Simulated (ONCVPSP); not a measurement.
PBE ONCV dataset for europium, scalar-relativistic all-electron reference.

Input for ONCVPSP 4.0.1:

```
# ATOM AND REFERENCE CONFIGURATION
# atsym  z   nc   nv     iexc    psfile
  Eu 63.00   10    3        4      upf
#
#   n    l    f
    1    0    2.00
    2    0    2.00
    2    1    6.00
    3    0    2.00
    3    1    6.00
    3    2   10.00
    4    0    2.00
    4    1    6.00
    4    2   10.00
    4    3    7.00
    5    0    2.00
    5    1    6.00
    6    0    2.00
#
# PSEUDOPOTENTIAL AND OPTIMIZATION
# lmax
    2
#
#   l,   rc,      ep,       ncon, nbas, qcut
    0    2.20    0.00    5    8    4.80
    1    1.55    0.00    4    7    4.50
    2    2.00    0.16    4    9    5.50
#
# LOCAL POTENTIAL
# lloc, lpopt,  rc(5),   dvloc0
    4    1    1.45    0.00
#
# VANDERBILT-KLEINMAN-BYLANDER PROJECTORs
# l, nproj, debl
    0    3    3.50
    1    1    3.70
    2    2    3.20
#
# MODEL CORE CHARGE
# icmod, fcfact, rcfact
    3    3.75    1.10
#
# LOG DERIVATIVE ANALYSIS
# epsh1, epsh2, depsh
   -3.00    5.00    0.02
#
# OUTPUT GRID
# rlmax, drl
    6.00    0.01
#
# TEST CONFIGURATIONS
# ncnf
    4
# nvcnf
#   n    l    f
    3
    5    0    2.00
    5    1    6.00
    6    0    1.00
#
    3
    5    0    2.00
    5    1    6.00
    6    0    0.00
#
    3
    5    0    2.00
    5    1    6.00
    6    0    1.50
#
    3
    5    0    2.00
    5    1    5.00
    6    0    2.00
#
```

Command:

```bash
oncvpsp.x < Eu.dat > Eu.out
```

The program printed (shortened: citation, most of the input echo, consistency checks and plot data are left out):

```
ONCVPSP  (Optimized Norm-Conservinng Vanderbilt PSeudopotential)
scalar-relativistic version 4.0.1

sratom123: lschfb convergence ERROR n,l,iter=   4   3   4
```

The run stopped because the all-electron bound-state solver failed for one shell.

The run took about 0.07 s on one core of a shared server CPU.
